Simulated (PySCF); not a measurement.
**A small calculation by hand: oscillator strength and radiative lifetime**

Al2(mu-OMe)2(F)4 (C₂H₆Al₂F₄O₂), SMILES C[O][Al]([F])[F].C[O][Al]([F])[F] (of the two monomers; the molecule is their bridged dimer), neutral, multiplicity 1.

Geometry optimised at B3LYP-D3(BJ)/def2-SVP. The isomer is the one that the SMILES or the coordinates give; other isomers of the formula were not compared. Other conformers were not sampled.

PySCF with TDDFT-PBE0/def2-SVP puts the first singlet state with f over 0.02 at 9.23 eV (vertical), with the transition dipole (0.000, 0.000, 0.389) in atomic units.

**Question.** Find the oscillator strength, the wavelength and the radiative lifetime that this transition would have in vacuum if emission retraced absorption.

**Answer.** 
|μ|² = 0.1513 au, so |μ| = 0.99 D. ΔE = 9.23/27.211 = 0.3392 hartree. f = (2/3) ΔE |μ|² = 0.034 (the program prints 0.034).
λ = 1239.84/9.23 = 134 nm; ν = 74445 cm⁻¹.
Einstein's coefficient A = 0.6670 ν² f s⁻¹ (ν in cm⁻¹) = 1.3e8 s⁻¹, so τ = 1/A = 7.9 ns. This state is S5; the lower singlets have f = 0.000, 0.000, 0.000, 0.000. The figure is the radiative limit of this one transition; relaxation, internal conversion, crossing to triplets and a medium change what is measured.
